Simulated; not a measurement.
Compare A (`C=C(N)[SiH2][SiH3]`) with its isomer B (`C=N[SiH](C)[SiH3]`).

Isolated molecules relaxed with PBE0-D4/def2-TZVP; ΔE leaves out vibrations. CCSD(T)/CBS adds triple-zeta CCSD(T) − MP2 to the extrapolated MP2 energy (def2 sets, frozen cores). Functionals use def2-TZVPP. B3LYP here is the variant with VWN-RPA as its local correlation; programs differ in this. One conformer a species, not always the lowest.

A:

Z-matrix (Å, degrees):
```
Si
Si 1 2.337
C 1 1.879 2 111.6
H 1 1.494 2 109.4 3 119.4
H 1 1.490 2 110.8 3 -123.6
H 2 1.487 1 110.4 3 -63.1
H 2 1.488 1 111.1 3 57.6
H 2 1.488 1 109.6 3 177.2
N 3 1.385 1 116.0 2 163.2
C 3 1.340 1 120.2 2 -21.6
H 9 1.006 3 116.5 1 -33.0
H 9 1.009 3 116.2 1 -169.7
H 10 1.082 3 121.3 1 0.5
H 10 1.087 3 122.0 1 -177.8
```

B:

```xyz
14

C    -0.292    1.645    1.725
N    -0.956    0.711    1.208
Si   -0.636   -0.015   -0.350
C     0.691    0.850   -1.355
Si   -0.053   -2.242    0.087
H     0.567    2.141    1.244
H    -0.553    2.024    2.720
H    -1.925    0.024   -1.094
H     0.429    1.895   -1.540
H     1.662    0.821   -0.856
H     0.801    0.358   -2.325
H     1.200   -2.291    0.891
H     0.192   -2.970   -1.190
H    -1.126   -2.950    0.835
```

**Question.** Which isomer does CCSD(T)/CBS put lower? Give the gap. (Estimate.)

**Answer.** Computed: B, by 15.6 kcal/mol.

**Question.** Give E(B) − E(A) in kcal/mol with CCSD(T)/def2-TZVPP, CCSD/def2-TZVPP, B3LYP, MP2/def2-TZVPP, HF/def2-TZVPP, r2SCAN-D4, PBE0-D4. (An estimate is asked.)

**Answer.** The calculation gave: CCSD(T)/def2-TZVPP -16.3, CCSD/def2-TZVPP -16.7, B3LYP -15.5, MP2/def2-TZVPP -16.3, HF/def2-TZVPP -18.7, r2SCAN-D4 -14.5, PBE0-D4 -13.4. None reverses the order clearly.

Largest T1 diagnostic: 0.013.

In def2-TZVPP, CCSD(T) changes the Hartree–Fock value by +2.4 kcal/mol (the triples alone add +0.4 kcal/mol) and MP2 changes it by +2.3 kcal/mol.

Wall times of runs on species here (14 atoms): PBE0-D4/def2-TZVPP single point (2 runs), 3.5 to 7 s each; r2SCAN-D4/def2-TZVPP single point (2 runs), 5.5 to 10 s each; PBE0-D4/def2-TZVP relaxation (2 runs), 42 to 65 s each; PBE0-D4/def2-TZVP vibrational analysis, 3.7 min; CCSD(T)/def2-TZVPP single point (2 runs), 12 to 22 min each. They ran on 4 threads of Arm Neoverse N1 or Arm Neoverse V2. The hosts were shared, so the times are rough. The program was a development build.
